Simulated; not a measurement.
Values are calculated unless marked as measured or tabulated.
Initial-state core-level shifts of the rutherfordium ion Rf3+ when its valence configuration changes from [Rn] 5f14 7s1. Level of theory: Dirac Kohn-Sham, PBE, spin-unpolarised, spherical densities, point nucleus; open shells fill j = l - 1/2 first (a radial shooting solver on a logarithmic mesh with Libxc functionals). Shifts are changes of the shell-averaged eigenvalues in eV (positive: less bound).

| valence | 2p | 4s | 4f | 5p |
|---|---|---|---|---|
| 5f13 7s2 | -9.114 | -9.500 | -9.526 | -9.129 |
| 5f14 7p1 | -1.060 | -1.065 | -1.064 | -1.063 |
| 5f14 7s0.5 7p0.5 | -0.532 | -0.534 | -0.534 | -0.533 |
| 5f14 6d1 | +2.255 | +2.197 | +2.195 | +2.205 |
| 5f14 6d0.5 7s0.5 | +1.142 | +1.112 | +1.111 | +1.116 |
| 5f13 6d0.5 7s0.5 7p1 | -8.902 | -9.333 | -9.360 | -8.961 |
| 5f13.5 7s1 7p0.5 | -5.016 | -5.210 | -5.223 | -5.039 |
| 5f12.5 7s1 7p1.5 | -15.382 | -15.978 | -16.015 | -15.365 |
| 5f13 6d1 7s1 | -6.644 | -7.102 | -7.131 | -6.736 |

Run times: 10 timed runs behind this took 0.21 to 0.24 s of wall time each (median 0.22 s), on one thread (processor not recorded).
